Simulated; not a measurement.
The numbers below are computed, except where a source is named.
All-electron atom: No92+ in [Ne] (the NIST ground configuration). Level of theory: scalar-relativistic Kohn-Sham, SCAN, spin-polarised, spherical densities, finite nucleus; meta-GGA in the generalised Kohn-Sham scheme; Fermi nuclear charge, rms radius 5.9 fm (estimated from 0.836 A^(1/3) + 0.57 fm) (a radial shooting solver on a logarithmic mesh with Libxc functionals).

Radial electron density D(r) = 4 pi r^2 rho(r):

r (bohr)   D(r) (e/bohr)
0.0004929          15.82
0.0005426          17.87
0.0005925          19.95
0.0006522          22.47
0.0007122          25.02
0.000784           28.08
0.0008561          31.18
0.0009424          34.88
0.001029           38.59
0.001133           43.00
0.001247           47.79
0.001362           52.54
0.001499           58.11
0.001637           63.56
0.001802           69.87
0.001967           75.97
0.002165           82.92
0.002365           89.51
0.002603           96.88
0.002865           104.3
0.003129           111.1
0.003444           118.3
0.003761           124.7
0.00414            131.1
0.004521           136.3
0.004976           141.1
0.005434           144.6
0.005981           147.2
0.006584           148.3
0.00719            148.1
0.007914           146.4
0.008642           143.6
0.009513           139.4
0.01039            134.8
0.01143            129.5
0.01249            124.8
0.01374            120.3
0.01513            117.4
0.01652            116.5
0.01819            118.0
0.01986            121.7
0.02186            128.2
0.02387            136.0
0.02628            145.5
0.02869            154.1
0.03158            161.9
0.03477            166.5
0.03796            166.6
0.04179            161.4
0.04563            151.6
0.05023            135.8
0.05485            117.8
0.06038            95.95
0.06593            75.65
0.07258            55.01
0.07989            37.40
0.08724            24.61
0.09603            14.44
0.1049             8.205
0.1154             4.041
0.126              1.927
0.1387            0.7704
0.1515            0.2981
0.1668           0.09290

D(r) has 2 maxima, at r = 0.00674, 0.0365 bohr, and minima at 0.0164 bohr, inside which lie 1.94 electrons.

Cost: the calculation behind this took 0.09 s (wall time) on one thread (processor not recorded).
